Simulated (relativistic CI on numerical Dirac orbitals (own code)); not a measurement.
Calculated at this level of theory: Dirac-Coulomb-Breit CI, KLI orbitals optimised for each configuration, QED by a radiative potential, unscaled Slater integrals (own radial code, finite nucleus).

Configurations in the expansion (outside the closed core 1s2): 2s²2p⁵, 2s2p⁶, 2s²2p⁴3s, 2s²2p⁴3p, 2p⁶3s, 2s²2p⁴3d, 2p⁶3p, 2p⁶3d, 2s2p⁵3s, 2s2p⁵3p, 2s2p⁵3d, 2s²2p⁴4s, 2s²2p⁴4p, 2s²2p⁴4d, 2s²2p⁴4f, 2s²2p³3s², 2s²2p³3s3p, 2s²2p⁴5s, 2s²2p³3s3d, 2s²2p⁴5p, 2s²2p³3p², 2s²2p⁴5d, 2s²2p⁴5f, 2s²2p⁴5g, 2s2p⁵4s, 2s²2p³3p3d, 2s2p⁵4p, 2s2p⁴3s², 2s2p⁵4d, 2s²2p³3d², 2s2p⁵4f, 2s2p⁴3s3p, 2s2p⁴3s3d, 2s2p⁴3p², 2s2p⁴3p3d, 2s2p⁵5s. Levels of other configurations are missing.

At this charge energies of transitions that change n are usually good to better than 1 %, and those within a shell (Δn = 0) to a few per cent.

Outline of the computed level scheme of Pa LXXXIII. Lowest level of each configuration: 2s²2p⁵ ²P°3/2 at 0.0 eV; 2s2p⁶ ²S1/2 at 4385.1 eV; 2s²2p⁴3s ⁴P5/2 at 12775.5 eV; 2s²2p⁴3p ⁴P°3/2 at 12969.5 eV; 2s²2p⁴3d ²F7/2 at 14215.5 eV; 2s2p⁵3s ⁴P°5/2 at 17086.8 eV; 2s2p⁵3p ²D5/2 at 17286.4 eV.

Some strong electric-dipole decays among the lowest 45 levels: 2s²2p⁴3d ²P3/2 → 2s²2p⁵ ²P°3/2 (4.7e+15 s⁻¹); 2s²2p⁴3d ²D5/2 → 2s²2p⁵ ²P°3/2 (4.1e+15 s⁻¹); 2s²2p⁴3d ²D5/2 → 2s²2p⁵ ²P°3/2 (2.4e+15 s⁻¹); 2s²2p⁴3d ²P1/2 → 2s²2p⁵ ²P°3/2 (1.8e+15 s⁻¹); 2s2p⁵3p ²P1/2 → 2s²2p⁵ ²P°3/2 (1.3e+15 s⁻¹); 2s2p⁵3p ²D5/2 → 2s²2p⁵ ²P°3/2 (1.2e+15 s⁻¹); 2s²2p⁴3d ⁴P1/2 → 2s²2p⁵ ²P°3/2 (9.8e+14 s⁻¹); 2s2p⁵3p ²D3/2 → 2s²2p⁵ ²P°3/2 (7.7e+14 s⁻¹).

LS names give the leading component of a level, which can be under half, so a name can repeat, a term be missing and a line seem to break the LS rules.

Cost: the run behind this took 4 s (wall time) on one thread (processor not recorded).
